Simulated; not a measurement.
Reactions of GaH$_{7}$Si$_{2}$ (`[SiH3][SiH2][GaH2]`).

Isolated molecules relaxed with PBE0-D4/def2-TZVP; ΔE leaves out vibrations. CCSD(T)/CBS is the MP2 limit (def2-TZVPP, def2-QZVPP) plus CCSD(T) − MP2 in def2-TZVPP, frozen cores. This one scheme is used for every species. DFT in def2-TZVPP. B3LYP here is the variant with VWN-RPA as its local correlation; programs differ in this. For Ga, Se outer-core shells are correlated without core-valence functions, which leaves a few kJ/mol of doubt a bond. Scalar relativity is left out up to krypton. One conformer a species, not always the lowest. Close contacts that the SMILES don't draw, and that count in the energies: Ga···O 2.20 Å in `O[Si](O)(O)[O][GaH2]`; Ga···O 2.19 Å in `OP[SiH2][GaH2]`.

```tsv
reaction	PBE-D4 (kJ/mol)	ωB97X-V (kJ/mol)	ωB97M-V (kJ/mol)	B3LYP-D4 (kJ/mol)	CCSD(T)/CBS(def2) (kJ/mol)
`[SiH3][SiH2][GaH2]` + PH₃ → `[PH2][GaH2]` + disilane	-21	-25	-25	-24	-25
`[SiH3][SiH2][GaH2]` + orthosilicic acid → `O[Si](O)(O)[O][GaH2]` + disilane	-55	-76	-74	-66	-73
`[SiH3][SiH2][GaH2]` + `OC(S)[SiH2]F` → `O[SiH]([SiH3])[GaH2]` + `F[SiH2]CS`	-139	-149	-152	-151	-156
`[SiH3][SiH2][GaH2]` + `OP[SiH2][SeH]` → `OP[SiH2][GaH2]` + `[SiH3][SiH2][SeH]`	-25	-28	-31	-24	-29
`[SiH3][SiH2][GaH2]` + `CB[CH](F)[AlH2]` → `F[CH]([AlH2])[SiH2][SiH3]` + `C[BH][GaH2]`	103	79	87	78	84
`[SiH3][SiH2][GaH2]` + CH₃NH₂ → `CN[SiH2][GaH2]` + SiH₄	-12	-29	-34	-30	-29
`[SiH3][SiH2][GaH2]` + `C[SiH2]SB(O)O` → `C[SiH2]S[SiH2][GaH2]` + `OB(O)[SiH3]`	43	45	42	41	40
`[SiH3][SiH2][GaH2]` + `[CH3][AlH][OH]` → `[CH3][AlH][O][SiH2][SiH3]` + `[GaH3]`	-51	-77	-77	-76	-71
`[SiH3][SiH2][GaH2]` + `CNP` → `[PH2][GaH2]` + `CN[SiH2][SiH3]`	-80	-83	-85	-85	-87
`[SiH3][SiH2][GaH2]` + NH₃ → `N[SiH2][SiH3]` + `[GaH3]`	8	-13	-14	-8	-5
```

Largest T1 diagnostic: 0.014, for `OP[SiH2][GaH2]`.

Wall times of runs on species here (4 to 14 atoms): PBE-D4/def2-TZVPP single point (28 runs), 0.6 to 8.5 s each on 2 to 4 threads, plus one NVIDIA H100 GPU for 3 of the runs; PBE0-D4/def2-TZVP vibrational analysis (22 runs), 7.5 s to 4.1 min each on 2 to 4 threads, plus one NVIDIA H100 GPU for 4 of the runs. They ran on various AMD EPYC, Arm Neoverse and Intel Xeon processors (where recorded). Some hosts and some GPUs were shared, and the program was a development build.
